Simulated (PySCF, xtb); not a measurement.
Ga2(mu-H)2(Me)4 (C₄H₁₄Ga₂), SMILES [CH3][GaH][CH3].[GaH]([CH3])[CH3] (of the two monomers; the molecule is their bridged dimer), neutral, multiplicity 1.

GFN2-xTB run with xtb at its own geometry gives an orbital gap of 4.41 eV and a dipole moment of 0.04 D.

Coordinates come from a B3LYP-D3(BJ)/def2-SVP optimisation. The isomer is the one that the SMILES or the coordinates give; other isomers of the formula were not compared.

**Question.** What does PBE/def2-SVP (PySCF) give? (The exact figures need the calculation; the answer reports its results.)

**Answer.** gap 5.56 eV (levels -6.34 and -0.78 eV), dipole 0.00 D.
